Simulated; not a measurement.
Coulomb parameter of the 6d shell of the dubnium ion Db2+ in the model configuration [Rn] 5f14 6d1.5 7s1.5, as a second difference U = [E(n + 0.5) + E(n - 0.5) - 2 E(n)] / (0.5)^2 with all orbitals relaxed. "Bare": the charge of the atom changes with n. "Screened": the 7s shell takes up the change at fixed total charge, which measures U(6d,6d) + U(7s,7s) - 2 U(6d,7s). All-electron calculation, Dirac Kohn-Sham, PBEsol, spin-unpolarised, spherical densities, point nucleus; open shells are shared between the two j in proportion to 2j + 1. Program: a radial shooting solver on a logarithmic mesh with Libxc functionals.

case                   configuration  E - E(n) (eV)
start          [Rn] 5f14 6d1.5 7s1.5          0.000
bare +0.5        [Rn] 5f14 6d2 7s1.5         -8.462
bare -0.5        [Rn] 5f14 6d1 7s1.5         10.863
screened +0.5      [Rn] 5f14 6d2 7s1          0.984
screened -0.5      [Rn] 5f14 6d1 7s2         -0.900

U(bare) = 9.607 eV, U(screened by 7s) = 0.334 eV.

Time and hardware: 5 timed runs behind this took 0.19 to 0.21 s of wall time each (median 0.21 s), on one thread (processor not recorded).
